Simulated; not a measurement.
Compare A (`B[SiH](C)S`) with its isomer B (`BC[SiH2]S`).

Isolated molecules relaxed with PBE0-D4/def2-TZVP; ΔE leaves out vibrations. CCSD(T)/CBS is the MP2 limit (def2-TZVPP, def2-QZVPP) plus CCSD(T) − MP2 in def2-TZVPP, frozen cores. DFT in def2-TZVPP. B3LYP here is the variant with VWN-RPA as its local correlation; programs differ in this. One conformer a species, not always the lowest.

A:

Z-matrix (Å, degrees):
```
Si
C 1 1.874
S 1 2.149 2 111.2
B 1 2.008 2 114.1 3 121.8
H 1 1.497 2 108.3 3 -120.6
H 2 1.093 1 110.1 3 179.6
H 2 1.092 1 110.9 3 -60.2
H 2 1.092 1 110.8 3 60.0
H 3 1.344 1 95.7 2 -53.9
H 4 1.195 1 122.8 2 -139.9
H 4 1.197 1 119.8 2 42.2
```

B:

Z-matrix (Å, degrees):
```
C
Si 1 1.889
B 1 1.535 2 108.0
H 1 1.095 2 103.9 3 -121.6
H 1 1.094 2 104.3 3 122.7
S 2 2.139 1 111.6 3 -173.6
H 2 1.483 1 111.5 3 -58.0
H 2 1.484 1 109.7 3 63.8
H 3 1.197 1 120.6 2 90.2
H 3 1.198 1 120.7 2 -86.1
H 6 1.344 2 94.8 1 -64.3
```

Question: Which is lower in electronic energy at CCSD(T)/CBS, and by how much? (Estimate.)

Answer: Computed: B, by 41.5 kJ/mol.

Question: Give E(B) − E(A) in kJ/mol with MP2/def2-TZVPP, CCSD/def2-TZVPP, B3LYP, CCSD(T)/def2-TZVPP, ωB97M-V, r2SCAN-D4, B3LYP-D4. (An estimate is asked.)

Answer: The calculation gave: MP2/def2-TZVPP -47.9, CCSD/def2-TZVPP -41.0, B3LYP -41.6, CCSD(T)/def2-TZVPP -42.0, ωB97M-V -45.8, r2SCAN-D4 -42.8, B3LYP-D4 -41.1. None reverses the order clearly.

Question: Does the order hold for the free energy at 298.15 K (harmonic terms from PBE0-D4)? (Estimate.)

Answer: Computed: Yes: G(B) − G(A) = -42.3 kJ/mol, for one conformer each. Modes under 60 cm⁻¹, often nearly free rotors, make the harmonic entropy too high.

Largest T1 diagnostic: 0.011.

Leaving LDA and LC-ωPBE aside and taking each functional with its dispersion term where it has one, the values, not all of them listed here, spread over 7.3 kJ/mol, from ωB97M-V to revPBE-D4. LDA lies −7.3 kJ/mol from PBE without D4.

Wall times of runs on species here (11 atoms): revPBE-D4/def2-TZVPP single point (2 runs), 3.3 to 5.5 s each; LC-wPBE/def2-TZVPP single point (2 runs), 4.2 to 7 s each; B3LYP-D4/def2-TZVPP single point (2 runs), 7.5 to 13 s each; wB97M-V/def2-TZVPP single point (2 runs), 19 to 31 s each; PBE0-D4/def2-TZVP relaxation (2 runs), 63 s to 1.8 min each; CCSD(T)/def2-TZVPP single point (2 runs), 8.1 to 13 min each. They ran on 2 threads of Arm Neoverse N1 or Arm Neoverse V1. The hosts were shared, and the program was a development build.
